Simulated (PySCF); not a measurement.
Species: trans-RuCl2(CO)4, C4Cl2O4Ru (singlet state).
Cartesian coordinates in Å at the PBE0-D3(BJ)/def2-SVP level; atoms count from 1:
```
atom  x, y, z in Å
Ru1    0.0084   -0.0077    0.0030
Cl2    0.0551   -0.0024    2.4074
Cl3   -0.0409   -0.0066   -2.4014
C4     1.9648   -0.0200   -0.0361
O5     3.0948   -0.0271   -0.0598
C6    -1.9491    0.0030    0.0310
O7    -3.0794    0.0085    0.0410
C8     0.0208    1.9493    0.0020
O9     0.0318    3.0795    0.0004
C10   -0.0015   -1.9660    0.0149
O11   -0.0065   -3.0961    0.0285
```

Computed, not measured: PySCF 2.14.0, density-fitted response routines, TDDFT CAM-B3LYP/def2-SVPD, vertical, gas phase, core orbitals frozen in the response, def2 core potentials past Kr. Spin–orbit coupling is left out.

Transition dipole moments from the ground state, in atomic units and in the frame of the coordinates above (overall signs are arbitrary), for the states with f of 0.002 or more among the lowest 10:

```json
{"state": "S3", "E (eV)": "3.921", "μx": "-0.030", "μy": "-0.143", "μz": "0.003"}
{"state": "S4", "E (eV)": "3.921", "μx": "-0.143", "μy": "0.030", "μz": "0.000"}
{"state": "S9", "E (eV)": "5.025", "μx": "0.042", "μy": "-0.206", "μz": "0.002"}
{"state": "S10", "E (eV)": "5.026", "μx": "0.206", "μy": "0.041", "μz": "-0.002"}
```

Question: What oscillator strength does each state have?

Answer: f = (2/3) ΔE |μ|² with ΔE in hartree (27.2114 eV).

| state | \|μ\|² (au) | \|μ\| (D) | f |
| --- | --- | --- | --- |
| S3 | 0.022 | 0.37 | 0.002 |
| S4 | 0.022 | 0.37 | 0.002 |
| S9 | 0.044 | 0.54 | 0.005 |
| S10 | 0.044 | 0.54 | 0.005 |

Question: How is the summed strength of these states shared among x, y and z?

Answer: (2/3) Σ ΔE μα² gives 0.008 for x, 0.008 for y and 0.000 for z, 0.015 in all.

Question: What peak molar absorption coefficient would the strongest computed level give as a lone Gaussian band 0.5 eV wide at half height?

Answer: ε(max) = 2.175×10⁸ f / FWHM, with the width in cm⁻¹. S9/S10 (f summed): 2.175×10⁸ × 0.0109 / 4033 ≈ 590 L mol⁻¹ cm⁻¹.

S3/S4 and S9/S10 coincide within about 0.01 eV; within a degenerate level the directions of the single components are arbitrary.

The vertical ionisation energy (ΔSCF) is 9.50 eV, 4.48 eV above S10.

Timing: the TDDFT CAM-B3LYP/def2-SVPD run behind this (11 atoms in its input) took 9.7 min of wall time on one thread of Intel Xeon at 2.7 GHz, with a peak memory of 1.8 GiB. The host was shared, so the time is rough.
